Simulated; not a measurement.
A made-up structure of C2H5BN (charge -1), closed shell:

```
atom    x (Å)    y (Å)    z (Å)
  B1  -0.9126   1.5931   0.1345
  N2   0.6694  -1.6494  -0.3421
  C3   0.3391  -0.3971   0.0483
  C4  -0.7267   0.3266  -0.3707
  H5  -1.8584   2.2854  -0.2120
  H6  -0.1388   2.0932   0.9589
  H7   1.0174   0.0757   0.7873
  H8   0.0973  -2.1541  -1.0191
  H9   1.4974  -2.1108   0.0347
```

It is relaxed with PBE-D4/def2-SVPD and then PBE0-D4/def2-TZVPD. Atoms count as bonded within 1.22 times the sum of their covalent radii (H–H: 0.88 Å). The end point is not checked to be a true minimum.

Task: Does its bonding change? (Judge from chemistry; the calculation decides.)

Result: Computed: No: no bond forms or breaks.

Where it ends: The first stage lowers the energy by 1.55 eV in 19 steps. It ends as C₂H₅BN ([BH2][C][CH][NH2]), total charge -1:
B1  (-1.081, 1.567, 0.310)
N2  (0.638, -1.665, -0.535)
C3  (0.881, -0.281, -0.165)
C4  (-0.046, 0.615, 0.072)
H5  (-1.591, 2.201, -0.597)
H6  (-1.493, 1.790, 1.436)
H7  (1.954, -0.057, -0.177)
H8  (-0.363, -1.817, -0.457)
H9  (1.084, -2.289, 0.134)
(Å)

Labels in which every atom is bracketed show which atoms are joined, not bond orders.

For scale, one of the runs: PBE0-D4/def2-TZVPD relaxation, 193 basis functions, launched by `dft run in.yaml --threads 2 --pin off --events-out ev --progress --plain --max-ram 4352MiB`. Hardware: 2 CPU threads of an Intel Xeon Platinum 8259CL, shared host. Wall time about 45 s.
